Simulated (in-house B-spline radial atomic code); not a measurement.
Pa4+: [Rn] 8s1 (an excited or competing configuration)

Method: Dirac-Hartree-Fock, average of configuration, Fermi nucleus of rms radius 5.69952 fm. Calculated with a radial B-spline atomic code at the basis-set limit.

Effective charges: Z_r = [3n² - l(l+1)]/(2<r>) from the radius, Z_e = n√(-2ε) from the energy, and Slater's rules. Values are occupation-weighted means over j. An effective charge above Z reflects the relativistic contraction of the inner shells.

| shell | electrons | ε (eV) | <r> (bohr) | Z_r | Z_e | Slater |
| --- | --- | --- | --- | --- | --- | --- |
| 1s | 2 | -113460 | 0.01388 | 108.08 | 91.32 | 90.70 |
| 2s | 2 | -21329 | 0.05748 | 104.39 | 79.19 | 86.85 |
| 2p | 6 | -18114 | 0.05337 | 93.68 | 72.98 | 86.85 |
| 3s | 2 | -5484.5 | 0.1495 | 90.33 | 60.23 | 79.75 |
| 3p | 6 | -4562.4 | 0.1527 | 81.88 | 54.94 | 79.75 |
| 3d | 10 | -3609.2 | 0.1404 | 74.81 | 48.86 | 69.85 |
| 4s | 2 | -1469.4 | 0.3255 | 73.74 | 41.57 | 63.25 |
| 4p | 6 | -1159 | 0.3474 | 66.20 | 36.92 | 63.25 |
| 4d | 10 | -799.27 | 0.3631 | 57.83 | 30.66 | 51.85 |
| 4f | 14 | -432.67 | 0.3619 | 49.73 | 22.56 | 40.45 |
| 5s | 2 | -376.13 | 0.6854 | 54.71 | 26.29 | 33.35 |
| 5p | 6 | -276.4 | 0.7631 | 47.83 | 22.54 | 33.35 |
| 5d | 10 | -154.71 | 0.8998 | 38.34 | 16.86 | 19.85 |
| 6s | 2 | -100.33 | 1.476 | 36.59 | 16.29 | 13.25 |
| 6p | 6 | -70.858 | 1.716 | 30.89 | 13.69 | 13.25 |
| 8s | 1 | -19.229 | 5.417 | 17.72 | 9.51 | 5.00 |

The least bound orbital is 8s1/2 at -19.23 eV, and it is also the most diffuse (<r> = 5.417 bohr).

Spin-orbit splittings of the orbital energies (j = l + 1/2 above j = l - 1/2 when positive): 2p 3629 eV, 3p 842.6 eV, 3d 170.6 eV, 4p 221.3 eV, 4d 41.12 eV, 4f 10.46 eV, 5p 51.58 eV, 5d 7.879 eV, 6p 10.55 eV.

For the 1s electron the small component carries 12.4 % of the norm, the zero-frequency Breit interaction raises the level by 491.8 eV, self-energy by 334.9 eV, and vacuum polarisation lowers it by 82.2 eV.

The calculation behind this took 2.5 s (wall time) on one thread (processor not recorded).
